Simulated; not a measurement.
Counterpoise correction, worked out

The pair of K⁺ (SMILES [K+], atom 1) and C3H6 (SMILES C1CC1, atoms 2–10), both closed shells, in one local arrangement (a lower one may exist), relaxed at PBE0-D4/def2-TZVP:

K1  (0.155, 0.074, -3.551)
C2  (-0.057, -0.024, 1.239)
C3  (-0.257, -0.712, -0.071)
C4  (0.265, 0.712, -0.019)
H5  (-0.939, 0.279, 1.786)
H6  (0.769, -0.349, 1.856)
H7  (-1.280, -0.881, -0.388)
H8  (0.433, -1.511, -0.319)
H9  (1.313, 0.890, -0.232)
H10  (-0.400, 1.521, -0.301)
(Å)

Program: an electronic-structure code. Basis: def2-TZVPPD. Cores are frozen in the correlated methods. The outer core shell of Li, Na, Mg and K is correlated. The def2 sets are not built for correlating such inner shells, so the correlated values are less sure here.

CCSD(T) total energies in eV:

| system | geometry | basis functions | energy |
| --- | --- | --- | --- |
| pair | pair | all | -19506.66620 |
| K⁺ | as in the pair | all (partner as ghosts) | -16304.27288 |
| C3H6 | as in the pair | all (partner as ghosts) | -3202.06965 |
| K⁺ | as in the pair | its own | -16304.24723 |
| C3H6 | as in the pair | its own | -3202.06555 |
| K⁺ | free (PBE0-D4 minimum) | its own | -16304.24723 |
| C3H6 | free (PBE0-D4 minimum) | its own | -3202.07795 |

**Question.** Work out the interaction energy with and without the counterpoise correction, the superposition error, and the binding energy from the relaxed fragments.

**Answer.** Without correction: -19506.66620 − (-16304.24723) − (-3202.06555) = -0.35342 eV.
With correction (each fragment in the whole basis): -19506.66620 − (-16304.27288) − (-3202.06965) = -0.32367 eV = -7.46 kcal/mol.
The superposition error is the difference, 0.02975 eV, 8 % of the uncorrected value: each fragment borrows its partner's functions.
Deformation from the free shapes: 0.00000 eV for K⁺ and 0.01240 eV for C3H6.
Binding energy from relaxed fragments: -0.32367 + 0.00000 + 0.01240 = -0.31127 eV = -7.18 kcal/mol (electronic, without zero-point energy; negative means bound). For comparison, the corrected interaction energy by CCSD(T) at an estimated basis limit (MP2 extrapolated from triple and quadruple zeta, plus CCSD(T) − MP2 in triple zeta) is -0.335 eV; triple zeta with the correction binds less.

The T1 diagnostic stays at or below 0.008.

For scale, one of the runs: CCSD(T)/def2-TZVPPD, 249 basis functions, launched by `dft run in.yaml --threads 4 --pin off --events-out ev --progress --plain --max-ram 9574MiB`. Hardware: 4 CPU threads of an Intel Xeon Platinum 8488C, shared host. Wall time 67 s; peak host memory 5.4 GiB.
